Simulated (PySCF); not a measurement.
Isomers of C7H14N2, mass 126.116 u with the commonest isotopes. The calculation used PBE0/pcSseg-1 in PySCF (dipole) on a GFN2-xTB geometry, gas phase. One conformer each, none proved a minimum here; rigid rotors.

Question: Order these by dipole moment, smallest first.
A. `[CH2:1]=[CH:2][N:3]1[NH:4][CH2:5][CH2:6][C@@H:7]1[CH2:8][CH3:9]` with C1–C2–N3–N4 19°, C6–C7–C8–C9 177°, C2–N3–N4–C5 105°, N3–N4–C5–C6 37°, N4–C5–C6–C7 -26°, C5–C6–C7–C8 126°
B. `[CH3:1][CH2:2]/[CH:3]=[N:4]\[N:5]=[CH:6]/[CH:7]([CH3:8])[CH3:9]` with C1–C2–C3–N4 133°, C3–N4–N5–C6 100°, N5–C6–C7–C8 -129°
C. `[CH3:1][CH:2]([CH3:3])[C:4]1=[N:5][NH:6][CH2:7][C@H:8]1[CH3:9]` with C1–C2–C4–N5 59°, C4–N5–N6–C7 13°, N5–N6–C7–C8 -17°, N6–C7–C8–C9 -104°, C2–C4–C8–C7 173°
D. `[CH3:1][CH2:2]/[C:3]([CH3:4])=[N:5]\[NH:6][CH:7]1[CH2:8][CH2:9]1` with C1–C2–C3–C4 93°, C3–N5–N6–C7 165°, N5–N6–C7–C8 174°

Answer: D (1.77 D), C (2.17 D), B (2.31 D), A (2.69 D).

Question: Order these by radius of gyration √(Σ m r²/M), largest first.
A. `[CH3:1][CH2:2]/[C:3]([CH3:4])=[N:5]\[NH:6][CH:7]1[CH2:8][CH2:9]1` with C1–C2–C3–C4 93°, C3–N5–N6–C7 165°, N5–N6–C7–C8 174°
B. `[CH2:1]=[CH:2][N:3]1[NH:4][CH2:5][CH2:6][C@@H:7]1[CH2:8][CH3:9]` with C1–C2–N3–N4 19°, C6–C7–C8–C9 177°, C2–N3–N4–C5 105°, N3–N4–C5–C6 37°, N4–C5–C6–C7 -26°, C5–C6–C7–C8 126°
C. `[CH3:1][CH:2]([CH3:3])[C:4]1=[N:5][N:6]([CH3:7])[CH2:8][CH2:9]1` with C1–C2–C4–N5 115°, C4–N5–N6–C7 151°, N5–N6–C8–C9 -16°, N6–C8–C9–C4 13°, C2–C4–C9–C8 175°
D. `[CH3:1][C:2]1=[N:3][N:4]([CH:5]([CH3:6])[CH3:7])[CH2:8][CH2:9]1` with N3–N4–C5–C6 159°
E. `[CH3:1][CH2:2]/[CH:3]=[N:4]\[N:5]=[CH:6]/[CH:7]([CH3:8])[CH3:9]` with C1–C2–C3–N4 133°, C3–N4–N5–C6 100°, N5–C6–C7–C8 -129°

Answer: E (2.502 Å), A (2.443 Å), C (2.211 Å), D (2.173 Å), B (2.084 Å).

Question: Order these by rotational constant C, smallest first.
A. `[CH2:1]=[CH:2][N:3]1[NH:4][CH2:5][CH2:6][C@@H:7]1[CH2:8][CH3:9]` with C1–C2–N3–N4 19°, C6–C7–C8–C9 177°, C2–N3–N4–C5 105°, N3–N4–C5–C6 37°, N4–C5–C6–C7 -26°, C5–C6–C7–C8 126°
B. `[CH3:1][CH:2]([CH3:3])[C:4]1=[N:5][N:6]([CH3:7])[CH2:8][CH2:9]1` with C1–C2–C4–N5 115°, C4–N5–N6–C7 151°, N5–N6–C8–C9 -16°, N6–C8–C9–C4 13°, C2–C4–C9–C8 175°
C. `[CH3:1][CH:2]([CH3:3])[C:4]1=[N:5][NH:6][CH2:7][C@H:8]1[CH3:9]` with C1–C2–C4–N5 59°, C4–N5–N6–C7 13°, N5–N6–C7–C8 -17°, N6–C7–C8–C9 -104°, C2–C4–C8–C7 173°
D. `[CH3:1][CH2:2]/[CH:3]=[N:4]\[N:5]=[CH:6]/[CH:7]([CH3:8])[CH3:9]` with C1–C2–C3–N4 133°, C3–N4–N5–C6 100°, N5–C6–C7–C8 -129°
E. `[CH3:1][C:2]1=[N:3][N:4]([CH:5]([CH3:6])[CH3:7])[CH2:8][CH2:9]1` with N3–N4–C5–C6 159°
F. `[CH3:1][CH2:2]/[C:3]([CH3:4])=[N:5]\[NH:6][CH:7]1[CH2:8][CH2:9]1` with C1–C2–C3–C4 93°, C3–N5–N6–C7 165°, N5–N6–C7–C8 174°

Answer: D (679.9 MHz), F (708.9 MHz), B (906.6 MHz), E (924.9 MHz), A (988.7 MHz), C (1041 MHz).

```csv
SMILES,point group,Ia (u·Å²),Ib (u·Å²),Ic (u·Å²),κ,μa (D),μb (D),μc (D)
C=CN1NCC[C@@H]1CC,C1,243.87,340.28,511.16,-0.08,1.86,1.89,0.47
CC/C=N\N=C/C(C)C,C1,161.74,674.13,743.29,-0.94,0.18,2.14,0.84
CC/C(C)=N\NC1CC1,C1,168.01,624.55,712.87,-0.91,0.24,1.75,0.08
CC1=NN(C(C)C)CC1,C1,149.59,495.48,546.39,-0.92,0.12,1.42,1.20
CCNN=C1CCCC1,C1,118.81,666.44,703.14,-0.98,0.25,1.62,0.64
CC(C)C1=NN(C)CC1,C1,148.13,526.99,557.42,-0.96,0.02,1.57,0.97
CC(C)C1=NNC[C@H]1C,C1,202.07,404.66,485.35,-0.72,1.09,0.89,1.64
```

Cost: 7 timed runs behind this (PBE0/pcSseg-1 NMR shielding; inputs of 23 atoms) needed 22 s to 2.3 min of wall time each (median 82 s), on one thread of various AMD EPYC and Arm Neoverse processors (where recorded). Some hosts were shared with other jobs, which can slow a run.
